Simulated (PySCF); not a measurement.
Th⁷⁷⁺: ionisation energy

Th⁷⁷⁺ [Ne] 3s2 3p1 [3p1/2^1, M_J = 1/2] → Th⁷⁸⁺ [Ne] 3s2, as a difference of total energies. Calculation: PySCF 2.14, in an even-tempered Gaussian basis (17 s from 31 bohr⁻², ratio 2.4; 15 p from 40 bohr⁻², ratio 2.4; 4 d from 130 bohr⁻², ratio 2.6; 4 f from 190 bohr⁻², ratio 2.6); the two-component X2C-1e Hamiltonian. Correlated levels: 1s2 frozen; the 50 highest virtual spinors dropped. "Screened" scales the spin-orbit matrix elements by Boettger's factors to mimic the two-electron term; Breit and QED terms are absent.

```csv
method,ionisation energy (eV)
GHF (spin-free),10288.7
GMP2 (spin-free),10289.5
GHF (screened spin-orbit),10986.6
GMP2 (screened spin-orbit),10986.4
```

Breit and QED terms and the two-electron picture change are absent.

The spin-free rows lack the spin-orbit shift.

For comparison: 10970 ± 120 eV (theoretical estimate listed by NIST; NIST Atomic Spectra Database, ionization energies).
